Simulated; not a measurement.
`CC(C)[Si]O` + H₂ → `CC(C)[SiH]` + H₂O at 400 K and 1 bar (hydrogenolysis of the Si–O bond).

Program: an electronic-structure code. Geometries: PBE0-D4/def2-TZVP. ΔE: electronic, gas phase. CCSD(T)/CBS adds triple-zeta CCSD(T) − MP2 to the extrapolated MP2 energy (def2 sets, frozen cores). This one scheme is used for every species. One conformer a species, not always the lowest.

```csv
species,CCSD(T)/CBS energy (Eh),H − E (kJ/mol),S (J/(mol·K))
`CC(C)[Si]O`,-483.23343,315.6,386.6
H₂,-1.17544,38.0,139.0
`CC(C)[SiH]`,-407.98328,290.8,339.2
H₂O,-76.37941,69.8,198.6
```

H − E and S are ideal-gas, rigid-rotor, harmonic terms from PBE0-D4/def2-TZVP, for one conformer and one mirror image of each species. The MP2-based limit puts H₂ 0.8 mEh under its directly extrapolated value; such offsets cancel only in part. 1 Eh = 2625.50 kJ/mol, R = 8.31446 J/(mol·K).

Problem. By hand: ΔE, ΔH, ΔS and ΔG.

Solution. ΔE = (-407.98328) + (-76.37941) − (-483.23343) − (-1.17544) = 0.04618 Eh = 121.2 kJ/mol. Δ(H − E) = 290.8 + 69.8 − 315.6 − 38.0 = 7.0, so ΔH = 128.2 kJ/mol. ΔS = 339.2 + 198.6 − 386.6 − 139.0 = 12.2 J/(mol·K). ΔG = 128.2 − 400 × (12.2)/1000 = 123.3 kJ/mol.

Problem. By hand: the equilibrium constant, and the temperature at which ΔG would vanish if ΔH and ΔS stayed fixed.

Solution. log₁₀ K = −ΔG/(RT ln 10) = -16.1. ΔG = 0 at ΔH/ΔS = 10508 K, far beyond where these terms or the molecules hold.

The number of gas molecules stays the same, so ΔS is small and ΔH decides. A doubt of 5 kJ/mol in ΔE shifts log₁₀ K by 0.7 here. Other conformers and mirror images would add mixing entropy, several J/(mol·K) or more a flexible species. Modes under 60 cm⁻¹, often nearly free rotors, make the harmonic entropy too high. These are equilibria of isolated gas molecules and say nothing of rates. Largest T1 diagnostic: 0.013 (customary marks: 0.02 for closed shells, 0.045 for open ones).

Wall times of runs on species here (2 to 13 atoms): PBE0-D4/def2-TZVP relaxation (4 runs), 0.15 to 39 s each; PBE0-D4/def2-TZVP vibrational analysis (4 runs), 0.15 s to 3.9 min each. They ran on 2 to 4 threads of Arm Neoverse V2 (where recorded). Some hosts were shared, so the times are rough. The program was a development build.
